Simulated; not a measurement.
The numbers below are computed, except where a source is named.
Minus the highest occupied eigenvalue as an estimate of the ionisation energy, Ce40+ to Ce57+. The LB94 potential has the -1/r tail that LDA and GGA lack but no energy functional. Code: a radial shooting solver on a logarithmic mesh with Libxc functionals. Model: Dirac Kohn-Sham, LB94 model potential, spin-unpolarised, spherical densities, finite nucleus; open shells fill j = l - 1/2 first; Fermi nuclear charge, rms radius 4.8771 fm.

species	configuration	HOMO	-e(HOMO) (eV)	<r> (bohr)	IE, NIST (eV)	kind
Ce40+	[Ar]	3p3/2	3082.2	0.253	3087	theory
Ce41+	[Ne] 3s2 3p5	3p3/2	3174.7	0.251	3176	theory
Ce42+	[Ne] 3s2 3p4	3p3/2	3268.2	0.249	3274	theory
Ce43+	[Ne] 3s2 3p3	3p3/2	3362.5	0.248	3366	theory
Ce44+	[Ne] 3s2 3p2	3p1/2	3576.4	0.237	3570	theory
Ce45+	[Ne] 3s2 3p1	3p1/2	3675.7	0.235	3672	theory
Ce46+	[Ne] 3s2	3s1/2	3881.7	0.248	3865	theory
Ce47+	[Ne] 3s1	3s1/2	3976.9	0.246	3963	theory
Ce48+	[Ne]	2p3/2	8989.5	0.0920	9020	theory
Ce49+	[He] 2s2 2p5	2p3/2	9245.0	0.0913	9269	theory
Ce50+	[He] 2s2 2p4	2p3/2	9502.9	0.0906	9545	theory
Ce51+	[He] 2s2 2p3	2p3/2	9762.8	0.0899	9803	theory
Ce52+	[He] 2s2 2p2	2p1/2	10527.6	0.0835	10542	theory
Ce53+	[He] 2s2 2p1	2p1/2	10807.6	0.0828	10840	theory
Ce54+	[He] 2s2	2s1/2	11219.1	0.0992	11210	theory
Ce55+	[He] 2s1	2s1/2	11450.1	0.0987	11459.9	theory
Ce56+	[He]	1s1/2	46835	0.0244	46840.3	theory
Ce57+	1s1	1s1/2	47760	0.0243	47965.9	theory

Reference values: NIST Atomic Spectra Database (exp. = measured, semi-emp. = semi-empirical, theory = theoretical value adopted there). Spin polarisation and multiplet splitting are left out.

Beside tabulated values, note that spin-unpolarised runs miss the spin-polarisation part of the exchange energy of open shells.

Time and hardware: 18 timed runs behind this took 0.01 to 0.04 s of wall time each (median 0.03 s), on one thread (processor not recorded).
